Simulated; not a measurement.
Results of a calculation; reference values are marked as such.
All-electron atom: neutral caesium in [Xe] 6s1. Level of theory: scalar-relativistic Kohn-Sham, HCTH/407, spin-polarised, spherical densities, finite nucleus; open shells are filled with parallel spins first (spin-orbit coupling, left out, can overturn this in heavy ions); Fermi nuclear charge, rms radius 4.8041 fm (a radial shooting solver on a logarithmic mesh with Libxc functionals).

Normalised radial functions P(r) = r R(r), r in bohr:

```
   r/bohr * 5p up, o 6s up (the largest magnitude, 0.799, reaches the edge; | marks zero, & curves that meet)
 0.004409                             *o
 0.006023                             *o
 0.008294                             |&
  0.01133                             |&
  0.01548                             |o*
  0.02132                             |o *
  0.02912                             o   *
  0.03979                            o|    *
  0.05479                            o|     *
  0.07485                           o |    *
   0.1023                            o| *
   0.1408                         *   |o
   0.1924                     *       | o
   0.2649                      *      | o
    0.362                            o| *
   0.4945                         o   |           *
    0.681                          o  |          *
   0.9303                          *  |  o
    1.271          *                  |      o
     1.75  *                          |   o
    2.391       *                 o   |
    3.267                 *o          |
    4.499             o           *   |
    6.146               o            *|
    8.464                     o       *
    11.56                          o  *
     15.8                            o*
```

5p up: eigenvalue -13.787 eV, 3 radial nodes at r = 0.114, 0.342, 0.887 bohr, <r> = 2.07 bohr, 90 % of the charge inside 3.06 bohr. 6s up: eigenvalue -2.211 eV, 5 radial nodes at r = 0.0323, 0.128, 0.338, 0.805, 2.10 bohr, <r> = 5.70 bohr, 90 % of the charge inside 8.39 bohr.

The run behind this took 0.6 s of wall time on one thread (processor not recorded).
